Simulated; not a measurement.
Values are calculated unless marked as measured or tabulated.
Species: Cu26+. Configuration: [He] 2s0.5 3d0.5 (fractional occupations, a model configuration). Code: a radial shooting solver on a logarithmic mesh with Libxc functionals. Model: scalar-relativistic Kohn-Sham, RPBE, spin-unpolarised, spherical densities, finite nucleus; Fermi nuclear charge, rms radius 3.8823 fm; without spin polarisation the odd electron is poorly described.

Normalised radial functions P(r) = r R(r), r in bohr:

r,1s
0.002131,0.6621
0.002365,0.7280
0.002645,0.8056
0.002935,0.8844
0.003256,0.9699
0.003613,1.0626
0.004009,1.1628
0.004449,1.2709
0.004936,1.3871
0.005521,1.5216
0.006127,1.6551
0.006798,1.7968
0.007543,1.9466
0.00837,2.1038
0.009287,2.2678
0.01031,2.4375
0.01153,2.6250
0.01279,2.8016
0.01419,2.9781
0.01575,3.1518
0.01747,3.3193
0.01939,3.4767
0.02151,3.6198
0.02406,3.7523
0.0267,3.8498
0.02963,3.9174
0.03287,3.9498
0.03648,3.9423
0.04047,3.8908
0.04491,3.7925
0.05023,3.6328
0.05574,3.4352
0.06185,3.1933
0.06862,2.9128
0.07614,2.6018
0.08449,2.2707
0.09375,1.9314
0.1049,1.5714
0.1164,1.2553
0.1291,0.9678
0.1433,0.7174
0.159,0.5091
0.1764,0.3444
0.1957,0.2208
0.2189,0.1280
0.2429,0.0720
0.2695,0.0376
0.2991,0.0181
0.3318,0.0080
0.3682,0.0032
0.4086,0.0011
0.457,0.0003
0.5071,0.0001
0.5626,0.0000
0.6243,0.0000
0.6927,0.0000
0.7686,0.0000
0.8529,0.0000
0.954,0.0000
1.059,0.0000
1.175,0.0000
1.303,0.0000

1s: eigenvalue -10775.8 eV, 0 radial nodes, <r> = 0.0517 bohr, 90 % of the charge inside 0.0922 bohr.

Cost: the calculation behind this took 0.04 s (wall time) on one thread (processor not recorded).
